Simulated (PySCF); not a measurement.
copper atom (Cu), doublet.

Here is a job for PySCF.
```python
from pyscf import gto, scf, dft
import numpy

mol = gto.Mole()
mol.atom = '''
    Cu    0.000000    0.000000    0.000000
'''
mol.basis = 'aug-cc-pvtz'
mol.charge = 0
mol.spin = 1
mol.verbose = 4
mol.build()
print('smallest overlap eigenvalue', numpy.linalg.eigvalsh(mol.intor('int1e_ovlp'))[0])

mf = dft.UKS(mol)
mf.xc = 'camb3lyp'
mf = mf.density_fit(auxbasis='def2-universal-jkfit')
mf.kernel()
```

What does this run give for the total energy, HOMO energy, number of basis functions, dipole moment, <S^2>?


```
Item                               Value
-------------------------  -------------
total energy               -1640.6368 Eh
HOMO energy                     -6.53 eV
number of basis functions             93
dipole moment                     0.00 D
<S^2>                              0.751
```

These values belong to the state on which the SCF converged, which isn't shown to be the lowest.
